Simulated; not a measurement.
Al2(mu-H)2(H)4 (Al2H6), SMILES [AlH3].[AlH3] (of the two monomers; the molecule is their bridged dimer), neutral, multiplicity 1.

Geometry: PBE0-D3(BJ)/def2-TZVP. The isomer is the one that the SMILES or the coordinates give; other isomers of the formula were not compared.

Two levels are set side by side: PBE/def2-TZVPD and CAM-B3LYP/def2-TZVPD. Energy differences of separate SCF runs at the same geometry; the states with an electron removed or added have multiplicity 2 and 2. Differences are taken from unrounded values.

```tsv
quantity	PBE
vertical ionisation energy (eV)	10.12
vertical singlet–triplet gap (eV)	5.31
```

These are the PBE values. What does CAM-B3LYP give? (The exact figures need the calculation; the answer reports its results.)


```tsv
quantity	CAM-B3LYP	PBE minus CAM-B3LYP
vertical ionisation energy (eV)	11.01	-0.89
vertical singlet–triplet gap (eV)	6.51	-1.20
```
